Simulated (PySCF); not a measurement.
**What settings do to a single point of PbCl4**

The sound run of PbCl4 (singlet) uses PySCF 2.14.0, RKS PBE, Pb def2-SVP with ECP60, Cl def2-SVP; non-relativistic Hamiltonian with scalar-relativistic core potentials where named; density fitting; no spin-orbit coupling, grid (50, 194), threshold 1e-8 Eh and 55 cycles, at the relaxed geometry:

```xyz
5

Pb    0.0049    0.2343    0.0000
Cl   -0.0248   -1.1924    1.9902
Cl   -0.0248   -1.1924   -1.9902
Cl    2.0250    1.6183    0.0000
Cl   -1.9560    1.7011    0.0000
```

There Pb1 has a Mulliken charge of 0.75 e and the dipole about the centre of mass is 0.00 D. Each run below changes one thing and starts from free metal ions and neutral atoms unless it says otherwise; with 55 cycles, smearing, a level shift and second-order steps follow where DIIS fails, and their cycles count. Energy shifts count from the sound run.

| change | outcome | cycles | energy shift (eV) | largest force component (eV/Å) | charge on Pb1 (e) | dipole about the centre of mass (D) |
| --- | --- | --- | --- | --- | --- | --- |
| threshold 1e-06 | converged | 8 | 0.0000 | 0.01 | 0.75 | 0.01 |
| spin (2S) set to 3, limit 72 cycles | refused | – | – | – | – | – |
| start from the bare core Hamiltonian, limit 89 cycles | converged | 14 | 0.0000 | 0.01 | 0.75 | 0.00 |
| grid (99, 590) | converged | 10 | -0.0236 | 0.02 | 0.75 | 0.00 |

Problem. How does the run with this change end: all coordinates × 0.94?

Solution. outcome converged, cycles 9, energy shift (eV) 0.63, largest force component (eV/Å) 1.99, charge on Pb1 (e) 0.72, dipole about the centre of mass (D) 0.00.

Forces carry noise of the integration grid, about 0.01 to 0.03 eV/Å.

Cost: 7 of the runs behind this (PySCF; inputs of 5 atoms) took 3.1 to 34 s of wall time each (median 7.1 s), on 2 threads of Arm Neoverse V1. The hosts were shared with other jobs, which can slow a run.
